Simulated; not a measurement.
Results of a calculation; reference values are marked as such.
All-electron atom: Ra79+ in [He] 2s2 2p5.

Level of theory: non-relativistic Kohn-Sham, LB94 model potential, spin-polarised, spherical densities, point nucleus; open shells are filled with parallel spins first (spin-orbit coupling, left out, can overturn this in heavy ions); relativity is left out, which matters for an element this heavy (a radial shooting solver on a logarithmic mesh with Libxc functionals).

Energy parts (hartree):
| part | energy |
|---|---|
| kinetic | 13903.7777 |
| electron-nucleus | -28412.3583 |
| Hartree | 739.8181 |
(The LB94 potential has no energy functional, so no total or exchange-correlation energy is given.)

Orbitals (lengths in bohr, moments of r in powers of bohr; r(max) is where P^2 peaks; r(90%) holds 90 % of the orbital's charge):
orbital  occ.  eigenvalue (hartree)  r(90%)      <r>       <r^4>   r(max)
1s up       1             -3670.878  0.0305  0.01716   3.885e-07  0.01141
1s down     1             -3671.010  0.0305  0.01716   3.882e-07  0.01141
2s up       1             -854.9835   0.108  0.07067  0.00005604  0.06117
2s down     1             -854.0193   0.108  0.07070  0.00005614  0.06118
2p up       3             -840.6267  0.0955  0.05948  0.00003429  0.04723
2p down     2             -839.6330  0.0955  0.05949  0.00003435  0.04722
3s up       0             -370.5142   0.234   0.1621    0.001281   0.1562
3s down     0             -370.2179   0.234   0.1622    0.001283   0.1563
3p up       0             -365.8083   0.223   0.1518    0.001050   0.1450
3p down     0             -365.5073   0.224   0.1519    0.001053   0.1451

The highest occupied level is 2p down at -22848 eV. For comparison, the ionisation energy in NIST's Atomic Spectra Database is 23300 eV (theoretical). In exact Kohn-Sham theory the highest level is minus the ionisation energy, but local and semilocal functionals leave it too shallow, through self-interaction and a potential that decays too fast; potentials with the right tail come closer. Summed over all electrons, <r^2> = 0.03377 bohr^2, which gives a Langevin (diamagnetic) susceptibility term of -0.0267 x 10^-6 cm^3/mol. The electron density at the nucleus is 4.791e+05 e/bohr^3.

The calculation behind this took 0.12 s (wall time) on one thread (processor not recorded).
